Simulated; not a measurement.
# Molecular dynamics of F4HSi

input.yaml

```yaml
crystal:
  periodic: [false, false, false]
  atoms:
    - { symbol: Si, position_ang: [0.087566, -0.403681, -0.115652] }
    - { symbol: F, position_ang: [0.39034, -0.173931, 2.630085] }
    - { symbol: F, position_ang: [1.166529, 0.029356, -1.209937] }
    - { symbol: F, position_ang: [-0.456994, 0.979536, 0.524104] }
    - { symbol: F, position_ang: [-1.166792, -1.04986, -0.862758] }
    - { symbol: H, position_ang: [-0.01905, 0.618581, 2.345659] }
magnetization:
  spin_polarized: true
  initial_magnetization: 1
basis:
  gaussian: { orbitals: "6-31G*" }
hamiltonian:
  xc: pbe0
  dispersion: d4
md:
  timestep: 0.5
  n_steps: 200
  ensemble: nve
  temperature: 100.0
  initial_velocities: maxwell_boltzmann
  seed: 5750
```

Command:

```bash
$ dft run input.yaml --threads 2 --pin off --max-ram 3072MiB --backend cpu --events-out ev --progress --plain --runs-dir out
```

It starts at the highest image of a converged band. Of that band: A vibrational analysis at the climbing image gives one clearly imaginary mode, 41i cm⁻¹: a first-order saddle point.

Output, in part (one step line in 3, the closing report, with atoms numbered from 0):

```
md step     0: t =     0.00 fs  T =   100.0 K  F+E_penalty+E_count = -18750.22726333 eV  E_kin = 0.051704 eV  conserved = -18750.17555933 eV  (26 SCF iters)
md step     3: t =     1.50 fs  T =    70.0 K  F+E_penalty+E_count = -18750.21121607 eV  E_kin = 0.036206 eV  conserved = -18750.17500973 eV  (25 SCF iters)
md step     6: t =     3.00 fs  T =    78.7 K  F+E_penalty+E_count = -18750.21594481 eV  E_kin = 0.040692 eV  conserved = -18750.17525281 eV  (24 SCF iters)
md step     9: t =     4.50 fs  T =    87.8 K  F+E_penalty+E_count = -18750.22084604 eV  E_kin = 0.045387 eV  conserved = -18750.17545879 eV  (24 SCF iters)
md step    12: t =     6.00 fs  T =    52.9 K  F+E_penalty+E_count = -18750.20227865 eV  E_kin = 0.027333 eV  conserved = -18750.17494583 eV  (24 SCF iters)
md step    15: t =     7.50 fs  T =    69.4 K  F+E_penalty+E_count = -18750.21115473 eV  E_kin = 0.035862 eV  conserved = -18750.17529307 eV  (25 SCF iters)
md step    18: t =     9.00 fs  T =    70.5 K  F+E_penalty+E_count = -18750.21191576 eV  E_kin = 0.036467 eV  conserved = -18750.17544906 eV  (25 SCF iters)
md step    21: t =    10.50 fs  T =    39.8 K  F+E_penalty+E_count = -18750.19546364 eV  E_kin = 0.020584 eV  conserved = -18750.17487953 eV  (28 SCF iters)
md step    24: t =    12.00 fs  T =    68.7 K  F+E_penalty+E_count = -18750.21102346 eV  E_kin = 0.035501 eV  conserved = -18750.17552272 eV  (24 SCF iters)
md step    27: t =    13.50 fs  T =    51.4 K  F+E_penalty+E_count = -18750.20177919 eV  E_kin = 0.026583 eV  conserved = -18750.17519602 eV  (25 SCF iters)
md step    30: t =    15.00 fs  T =    36.7 K  F+E_penalty+E_count = -18750.19396589 eV  E_kin = 0.018982 eV  conserved = -18750.17498393 eV  (22 SCF iters)
md step    33: t =    16.50 fs  T =    65.6 K  F+E_penalty+E_count = -18750.20942896 eV  E_kin = 0.033899 eV  conserved = -18750.17553002 eV  (25 SCF iters)
md step    36: t =    18.00 fs  T =    40.2 K  F+E_penalty+E_count = -18750.19590199 eV  E_kin = 0.020789 eV  conserved = -18750.17511321 eV  (25 SCF iters)
md step    39: t =    19.50 fs  T =    38.4 K  F+E_penalty+E_count = -18750.19496393 eV  E_kin = 0.019832 eV  conserved = -18750.17513192 eV  (25 SCF iters)
md step    42: t =    21.00 fs  T =    57.1 K  F+E_penalty+E_count = -18750.20506796 eV  E_kin = 0.029546 eV  conserved = -18750.17552183 eV  (23 SCF iters)
md step    45: t =    22.50 fs  T =    23.0 K  F+E_penalty+E_count = -18750.18684456 eV  E_kin = 0.011869 eV  conserved = -18750.17497567 eV  (28 SCF iters)
md step    48: t =    24.00 fs  T =    34.3 K  F+E_penalty+E_count = -18750.19292409 eV  E_kin = 0.017718 eV  conserved = -18750.17520650 eV  (25 SCF iters)
md step    51: t =    25.50 fs  T =    46.5 K  F+E_penalty+E_count = -18750.19957735 eV  E_kin = 0.024067 eV  conserved = -18750.17551065 eV  (24 SCF iters)
md step    54: t =    27.00 fs  T =    15.1 K  F+E_penalty+E_count = -18750.18265949 eV  E_kin = 0.007784 eV  conserved = -18750.17487592 eV  (24 SCF iters)
md step    57: t =    28.50 fs  T =    43.4 K  F+E_penalty+E_count = -18750.19791001 eV  E_kin = 0.022452 eV  conserved = -18750.17545772 eV  (24 SCF iters)
md step    60: t =    30.00 fs  T =    38.1 K  F+E_penalty+E_count = -18750.19496630 eV  E_kin = 0.019685 eV  conserved = -18750.17528142 eV  (23 SCF iters)
md step    63: t =    31.50 fs  T =    19.8 K  F+E_penalty+E_count = -18750.18519406 eV  E_kin = 0.010246 eV  conserved = -18750.17494824 eV  (23 SCF iters)
md step    66: t =    33.00 fs  T =    53.2 K  F+E_penalty+E_count = -18750.20296782 eV  E_kin = 0.027507 eV  conserved = -18750.17546044 eV  (24 SCF iters)
md step    69: t =    34.50 fs  T =    42.6 K  F+E_penalty+E_count = -18750.19724876 eV  E_kin = 0.022006 eV  conserved = -18750.17524316 eV  (27 SCF iters)
md step    72: t =    36.00 fs  T =    33.4 K  F+E_penalty+E_count = -18750.19229065 eV  E_kin = 0.017278 eV  conserved = -18750.17501248 eV  (24 SCF iters)
md step    75: t =    37.50 fs  T =    62.1 K  F+E_penalty+E_count = -18750.20764585 eV  E_kin = 0.032095 eV  conserved = -18750.17555060 eV  (24 SCF iters)
md step    78: t =    39.00 fs  T =    34.1 K  F+E_penalty+E_count = -18750.19266164 eV  E_kin = 0.017609 eV  conserved = -18750.17505301 eV  (25 SCF iters)
md step    81: t =    40.50 fs  T =    36.0 K  F+E_penalty+E_count = -18750.19372985 eV  E_kin = 0.018633 eV  conserved = -18750.17509674 eV  (23 SCF iters)
md step    84: t =    42.00 fs  T =    59.6 K  F+E_penalty+E_count = -18750.20634740 eV  E_kin = 0.030799 eV  conserved = -18750.17554838 eV  (25 SCF iters)
md step    87: t =    43.50 fs  T =    28.5 K  F+E_penalty+E_count = -18750.18967067 eV  E_kin = 0.014713 eV  conserved = -18750.17495745 eV  (24 SCF iters)
md step    90: t =    45.00 fs  T =    44.9 K  F+E_penalty+E_count = -18750.19853131 eV  E_kin = 0.023238 eV  conserved = -18750.17529380 eV  (25 SCF iters)
md step    93: t =    46.50 fs  T =    55.8 K  F+E_penalty+E_count = -18750.20427414 eV  E_kin = 0.028863 eV  conserved = -18750.17541115 eV  (24 SCF iters)
md step    96: t =    48.00 fs  T =    30.4 K  F+E_penalty+E_count = -18750.19067251 eV  E_kin = 0.015729 eV  conserved = -18750.17494303 eV  (22 SCF iters)
md step    99: t =    49.50 fs  T =    57.2 K  F+E_penalty+E_count = -18750.20486015 eV  E_kin = 0.029551 eV  conserved = -18750.17530883 eV  (25 SCF iters)
md step   102: t =    51.00 fs  T =    65.0 K  F+E_penalty+E_count = -18750.20903848 eV  E_kin = 0.033612 eV  conserved = -18750.17542657 eV  (26 SCF iters)
md step   105: t =    52.50 fs  T =    43.4 K  F+E_penalty+E_count = -18750.19735622 eV  E_kin = 0.022460 eV  conserved = -18750.17489641 eV  (22 SCF iters)
md step   108: t =    54.00 fs  T =    78.1 K  F+E_penalty+E_count = -18750.21588165 eV  E_kin = 0.040366 eV  conserved = -18750.17551608 eV  (23 SCF iters)
md step   111: t =    55.50 fs  T =    65.7 K  F+E_penalty+E_count = -18750.20918901 eV  E_kin = 0.033981 eV  conserved = -18750.17520839 eV  (24 SCF iters)
md step   114: t =    57.00 fs  T =    52.9 K  F+E_penalty+E_count = -18750.20233232 eV  E_kin = 0.027349 eV  conserved = -18750.17498283 eV  (23 SCF iters)
md step   117: t =    58.50 fs  T =    84.0 K  F+E_penalty+E_count = -18750.21892941 eV  E_kin = 0.043428 eV  conserved = -18750.17550119 eV  (24 SCF iters)
md step   120: t =    60.00 fs  T =    64.2 K  F+E_penalty+E_count = -18750.20836473 eV  E_kin = 0.033209 eV  conserved = -18750.17515543 eV  (25 SCF iters)
md step   123: t =    61.50 fs  T =    60.6 K  F+E_penalty+E_count = -18750.20641034 eV  E_kin = 0.031329 eV  conserved = -18750.17508100 eV  (23 SCF iters)
md step   126: t =    63.00 fs  T =    84.7 K  F+E_penalty+E_count = -18750.21931142 eV  E_kin = 0.043780 eV  conserved = -18750.17553138 eV  (23 SCF iters)
md step   129: t =    64.50 fs  T =    54.5 K  F+E_penalty+E_count = -18750.20316915 eV  E_kin = 0.028164 eV  conserved = -18750.17500501 eV  (25 SCF iters)
md step   132: t =    66.00 fs  T =    64.1 K  F+E_penalty+E_count = -18750.20832002 eV  E_kin = 0.033160 eV  conserved = -18750.17516021 eV  (25 SCF iters)
md step   135: t =    67.50 fs  T =    82.9 K  F+E_penalty+E_count = -18750.21838476 eV  E_kin = 0.042839 eV  conserved = -18750.17554561 eV  (25 SCF iters)
md step   138: t =    69.00 fs  T =    49.7 K  F+E_penalty+E_count = -18750.20060815 eV  E_kin = 0.025705 eV  conserved = -18750.17490341 eV  (24 SCF iters)
md step   141: t =    70.50 fs  T =    71.2 K  F+E_penalty+E_count = -18750.21223778 eV  E_kin = 0.036823 eV  conserved = -18750.17541457 eV  (23 SCF iters)
md step   144: t =    72.00 fs  T =    66.0 K  F+E_penalty+E_count = -18750.20945226 eV  E_kin = 0.034112 eV  conserved = -18750.17534075 eV  (24 SCF iters)
md step   147: t =    73.50 fs  T =    36.6 K  F+E_penalty+E_count = -18750.19386829 eV  E_kin = 0.018930 eV  conserved = -18750.17493836 eV  (24 SCF iters)
md step   150: t =    75.00 fs  T =    59.9 K  F+E_penalty+E_count = -18750.20640880 eV  E_kin = 0.030975 eV  conserved = -18750.17543341 eV  (25 SCF iters)
md step   153: t =    76.50 fs  T =    43.7 K  F+E_penalty+E_count = -18750.19788620 eV  E_kin = 0.022598 eV  conserved = -18750.17528864 eV  (25 SCF iters)
md step   156: t =    78.00 fs  T =    23.4 K  F+E_penalty+E_count = -18750.18708598 eV  E_kin = 0.012119 eV  conserved = -18750.17496736 eV  (21 SCF iters)
md step   159: t =    79.50 fs  T =    49.7 K  F+E_penalty+E_count = -18750.20127262 eV  E_kin = 0.025713 eV  conserved = -18750.17555998 eV  (23 SCF iters)
md step   162: t =    81.00 fs  T =    20.5 K  F+E_penalty+E_count = -18750.18567866 eV  E_kin = 0.010625 eV  conserved = -18750.17505383 eV  (27 SCF iters)
md step   165: t =    82.50 fs  T =    21.5 K  F+E_penalty+E_count = -18750.18621366 eV  E_kin = 0.011129 eV  conserved = -18750.17508499 eV  (24 SCF iters)
md step   168: t =    84.00 fs  T =    46.5 K  F+E_penalty+E_count = -18750.19960013 eV  E_kin = 0.024036 eV  conserved = -18750.17556363 eV  (24 SCF iters)
md step   171: t =    85.50 fs  T =    15.9 K  F+E_penalty+E_count = -18750.18318502 eV  E_kin = 0.008245 eV  conserved = -18750.17494031 eV  (24 SCF iters)
md step   174: t =    87.00 fs  T =    35.6 K  F+E_penalty+E_count = -18750.19372221 eV  E_kin = 0.018385 eV  conserved = -18750.17533750 eV  (24 SCF iters)
md step   177: t =    88.50 fs  T =    42.6 K  F+E_penalty+E_count = -18750.19744889 eV  E_kin = 0.022046 eV  conserved = -18750.17540332 eV  (23 SCF iters)
md step   180: t =    90.00 fs  T =    15.0 K  F+E_penalty+E_count = -18750.18268494 eV  E_kin = 0.007751 eV  conserved = -18750.17493372 eV  (21 SCF iters)
md step   183: t =    91.50 fs  T =    41.0 K  F+E_penalty+E_count = -18750.19654548 eV  E_kin = 0.021174 eV  conserved = -18750.17537196 eV  (24 SCF iters)
md step   186: t =    93.00 fs  T =    37.8 K  F+E_penalty+E_count = -18750.19490229 eV  E_kin = 0.019535 eV  conserved = -18750.17536772 eV  (24 SCF iters)
md step   189: t =    94.50 fs  T =    16.8 K  F+E_penalty+E_count = -18750.18359073 eV  E_kin = 0.008674 eV  conserved = -18750.17491625 eV  (21 SCF iters)
md step   192: t =    96.00 fs  T =    49.6 K  F+E_penalty+E_count = -18750.20117524 eV  E_kin = 0.025624 eV  conserved = -18750.17555147 eV  (23 SCF iters)
md step   195: t =    97.50 fs  T =    29.5 K  F+E_penalty+E_count = -18750.19034640 eV  E_kin = 0.015227 eV  conserved = -18750.17511938 eV  (24 SCF iters)
md step   198: t =    99.00 fs  T =    26.8 K  F+E_penalty+E_count = -18750.18888481 eV  E_kin = 0.013859 eV  conserved = -18750.17502594 eV  (23 SCF iters)
md step   200: t =   100.00 fs  T =    52.7 K  F+E_penalty+E_count = -18750.20267903 eV  E_kin = 0.027260 eV  conserved = -18750.17541952 eV  (27 SCF iters)
Total energy: -18750.20270314 eV, -689.0572399964 hartree
Atom 0 at     0.098599    -0.400790    -0.134114 Å, force    -0.033916     0.310609     0.279266 eV/Å
Atom 1 at     0.359356    -0.160652     2.725528 Å, force    -0.235647     0.475803    -0.218866 eV/Å
Atom 2 at     1.113739     0.014170    -1.284775 Å, force     0.291480     0.179950    -0.038938 eV/Å
Atom 3 at    -0.422119     0.979884     0.560189 Å, force     0.099402    -0.364782    -0.261543 eV/Å
Atom 4 at    -1.133710    -1.053551    -0.894805 Å, force    -0.358229    -0.097933     0.070160 eV/Å
Atom 5 at    -0.028338     0.637002     2.395576 Å, force     0.236910    -0.503646     0.169920 eV/Å
Dipole moment:    -0.022228     0.102722     0.089964 e Å
```

The run went to its last step. The conserved energy stayed within 0.12 meV per atom of its start (net change 0.023 meV per atom), so the integration is sound. A run of 0.1 ps of so small a system gives no equilibrium averages.

Between its relaxed ends the band would form F2–H6 and break Si1–F2. These pairs go: F2–H6 0.94 → 0.95 Å, Si1–F2 2.77 → 2.88 Å. In the last frame they stand as after the step (other bonds may differ from the relaxed reactants and products). It ends as F3Si + FH. Pairs count as bonded within 1.25 times the sum of covalent radii (0.12 Å more for H–H).

Last frame:

```xyz
6
Properties=species:S:1:pos:R:3
Si 0.099 -0.401 -0.134
F 0.359 -0.161 2.725
F 1.114 0.014 -1.285
F -0.422 0.980 0.560
F -1.134 -1.054 -0.895
H -0.028 0.637 2.396
```

Run time: 6.4 min on 2 threads of Arm Neoverse V2 (shared host), peak memory 0.2 GiB.
